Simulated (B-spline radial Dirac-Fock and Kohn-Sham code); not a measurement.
**How the levels of mendelevium move as electrons are removed**

These are calculated numbers from an atomic code on a B-spline grid; the model is ΔSCF Dirac-Fock with Breit, self-energy and vacuum polarisation, finite nucleus, configuration average. Each ion is free and in its tabulated ground configuration. Correlation and solid-state effects are left out.

Reference: Md⁷³⁺, [Ar] 3d10, with 1s 150796.5 eV, 2p1/2 32592.8 eV, 2p3/2 26468.9 eV, 3s 12252.9 eV, 3p3/2 10318.2 eV, Kα1 (K-L3) 124327.6 eV, Kβ1 (K-M3) 140478.3 eV, Lℓ (L3-M1) 14216.1 eV. Shifts from it, in eV (a dash: the subshell is empty, belongs to an open shell averaged over j, or its hole state is left out as unreliable):

```
  ion  configuration       1s    2p1/2    2p3/2       3s    3p3/2     Kα1      Kβ1       Lℓ
Md⁷⁴⁺       [Ar] 3d9   +249.9   +245.4   +240.3   +184.2   +175.7   +9.60   +74.24   +56.11
Md⁷⁵⁺       [Ar] 3d8   +502.4   +493.1   +482.9   +369.8   +352.7  +19.55  +149.71  +113.11
Md⁷⁶⁺       [Ar] 3d7   +757.4   +743.2   +727.6   +556.6   +531.0  +29.85  +226.40  +171.01
Md⁷⁷⁺       [Ar] 3d6  +1015.0   +995.6   +974.5   +744.7   +710.7  +40.50  +304.33  +229.81
Md⁷⁸⁺       [Ar] 3d5  +1275.1  +1250.4  +1223.6   +934.1   +891.6  +51.51  +383.48  +289.51
Md⁷⁹⁺       [Ar] 3d4  +1537.7  +1507.5  +1474.9  +1124.8  +1073.9  +62.89  +463.87  +350.10
Md⁸⁰⁺       [Ar] 3d3  +1802.9  +1766.9  +1728.3  +1316.7  +1257.4  +74.63  +545.49  +411.58
Md⁸¹⁺       [Ar] 3d2  +2070.7  +2028.6  +1983.9  +1510.0  +1442.3  +86.75  +628.36  +473.96
```

Over this range K (1s) moves by +2070.7 eV and Kα1 by +86.7 eV: a line is a difference of two levels that shift in the same direction.
